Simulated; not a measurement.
Reactions of `CC(F)CCl`.

Gas-phase electronic energies from the program, PBE0-D4/def2-TZVP geometries. CBS: MP2 limit from def2 TZ/QZ plus the TZ coupled-cluster correction, frozen cores. This one scheme is used for every species, atoms too. No spin–orbit coupling; open shells (•) take unrestricted orbitals. Spin–orbit coupling would lower the free atoms: a little for C, Cl, F. Bonds to Ge are less sure, by a few kJ/mol each and by 10 to 20 or more in all where they break to atoms, as the def2 sets lack core-valence functions. Scalar relativity is left out up to krypton. One conformer a species, not always the lowest.

Question: Order these by ΔE at CCSD(T)/CBS, lowest first. (An estimate is asked.)
A. `CC(F)CCl` + `[NH2][GeH3]` → `[NH2][GeH2][CH2]Cl` + `CCF`
B. `CC(F)CCl` → `FCCCl` + `[CH2]` (triplet)
C. `CC(F)CCl` → 3 C• + Cl• + F• + 6 H•
D. `CC(F)CCl` + H₂ → `CC(C)F` + HCl
E. `CC(F)CCl` → `CCCl` + `[CH]F`
F. `CC(F)CCl` + H–F → `CC(F)CF` + HCl
G. `CC(F)CCl` + H₂S → `CC(F)S` + `CCl`

Answer: D (-0.87 eV), A (-0.10 eV), G (+0.22 eV), F (+0.31 eV), E (+4.00 eV), B (+4.72 eV), C (+43.24 eV).

Largest T1 diagnostic: 0.018, for `[CH]F`.

Wall times of runs on species here (2 to 11 atoms): PBE0-D4/def2-TZVP relaxation (16 runs), 0.15 to 48 s each; PBE0-D4/def2-TZVP vibrational analysis (13 runs), 0.15 s to 4.3 min each. They ran on 2 to 4 threads of various AMD EPYC, Arm Neoverse and Intel Xeon processors (where recorded). Some hosts were shared with other jobs. The program was a development build.
